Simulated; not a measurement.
Consider the formal exchange of groups at a C–C bond: `C[C](C)([GaH2])CO` + `C=O` → `O=CCO` + `C[CH](C)[GaH2]`.

Isolated molecules relaxed with PBE0-D4/def2-TZVP; ΔE leaves out vibrations. CBS: MP2 limit from def2 TZ/QZ plus the TZ coupled-cluster correction, frozen cores. This one scheme is used for every species. DFT in def2-TZVPP. For Ga outer-core shells are correlated without core-valence functions, which leaves a few kJ/mol of doubt a bond. Scalar relativity is left out up to krypton. Each species was taken in one conformer, which may not be the lowest. Close contacts that the SMILES don't draw, and that count in the energies: O···Ga 2.22 Å in `C[C](C)([GaH2])CO`.

```tsv
level	ΔE (kcal/mol)	difference from CCSD(T)/CBS
B97M-V	-1.6	-2.2
BHLYP-D4	-1.5	-2.1
r2SCAN	-2.5	-3.1
BHLYP	-4.1	-4.7
LC-ωPBE	-3.0	-3.6
RPA@PBE/def2-TZVPP	3.5	2.9
HF/def2-SVP	-2.2	-2.8
HF/def2-TZVPP	-4.5	-5.1
CCSD/def2-TZVPP	1.0	0.4
MP2/CBS(def2)	1.3	0.7
CCSD(T)/CBS	0.6	0
```

Largest T1 diagnostic among the species: 0.015.

At CCSD(T), def2-SVP lies +3.4 kcal/mol from the extrapolated value and def2-TZVPP +1.1 kcal/mol. Leaving LDA and LC-ωPBE aside and taking each functional with its dispersion term where it has one, the values, not all of them listed here, spread over 2.4 kcal/mol, from PBE-D4 to ωB97M-V. LDA lies +2.2 kcal/mol from PBE without D4. From BLYP to BHLYP (50 % exact exchange), in def2-TZVPP and without D4, ΔE moves by +2.0 kcal/mol.

CCSD(T)/CBS has its own doubt, a few kJ/mol and more with outer-core shells, so smaller differences from it don't rank the levels.

Wall times of runs on species here (4 to 17 atoms): PBE-D4/def2-TZVPP single point (4 runs), 0.4 to 14 s each on 2 to 4 threads, plus one NVIDIA H100 GPU for one of the runs; PBE0-D4/def2-TZVP vibrational analysis (3 runs), 4 s to 2.5 min each on 2 to 4 threads. They ran on AMD EPYC 7R13 or Arm Neoverse V2 (where recorded). Some hosts and some GPUs were shared, so the times are rough. The program was a development build.
